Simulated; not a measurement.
`[CH3][GaH][GeH2][C]#N` and `[CH3][GeH2][C]#N` differ in one atom or group.

PBE0-D4/def2-TZVP geometries, multiplicity 1. Each molecule was computed in one conformer, which needn't be the lowest.

Scalar relativity is left out up to krypton.

```json
{"property": "HOMO–LUMO gap (ωB97M-V/def2-TZVPP) / eV", "`[CH3][GaH][GeH2][C]#N`": "9.35"}
{"property": "HOMO–LUMO gap (PBE/def2-TZVPP) / eV", "`[CH3][GaH][GeH2][C]#N`": "3.77"}
{"property": "HOMO energy (PBE0/def2-TZVPP) / eV", "`[CH3][GaH][GeH2][C]#N`": "-7.87"}
{"property": "size of the dipole moment (ωB97M-V/def2-TZVPP) / D", "`[CH3][GaH][GeH2][C]#N`": "4.27"}
{"property": "LUMO energy (PBE0/def2-TZVPP) / eV", "`[CH3][GaH][GeH2][C]#N`": "-2.25"}
{"property": "size of the dipole moment (B3LYP/def2-TZVPP) / D", "`[CH3][GaH][GeH2][C]#N`": "4.27"}
```

(1) Give the same properties after the change, and the shifts. (Best estimate.)

Results:

(1) The program gave:
```
                                          property  `[CH3][GeH2][C]#N`  shift
           HOMO–LUMO gap (ωB97M-V/def2-TZVPP) / eV               13.17   3.82
               HOMO–LUMO gap (PBE/def2-TZVPP) / eV                6.91   3.14
                HOMO energy (PBE0/def2-TZVPP) / eV               -9.34  -1.47
size of the dipole moment (ωB97M-V/def2-TZVPP) / D                4.32   0.05
                LUMO energy (PBE0/def2-TZVPP) / eV               -0.22   2.03
  size of the dipole moment (B3LYP/def2-TZVPP) / D                4.33   0.06
```

With PBE0 the HOMO falls by 1.47 eV and the LUMO rises by 2.03 eV, so the gap widens by about 3.50 eV. PBE moves the HOMO by -1.26 eV and ωB97M-V by -1.70 eV. Dipoles are sizes alone; their direction can turn.

B3LYP here is the variant with VWN-RPA as its local correlation; programs differ in this.

Positive LUMOs are unbound, so they and the gaps depend on the basis.

Wall times of runs on species here (9 to 11 atoms): PBE0-D4/def2-TZVPP single point (2 runs), 1.5 to 4.7 s each on 2 threads, plus one NVIDIA H100 GPU for one of the runs; B97M-V/def2-TZVPP single point, 8 s on 2 threads; PBE0-D4/def2-TZVP relaxation (2 runs), 16 to 23 s each on 2 threads, plus one NVIDIA H100 GPU for one of the runs; PBE0-D4/def2-TZVP vibrational analysis, 4.5 min on 2 threads. The processor was AMD EPYC 7R13 (where recorded). Some hosts and some GPUs were shared, so the times are rough. The program was a development build.
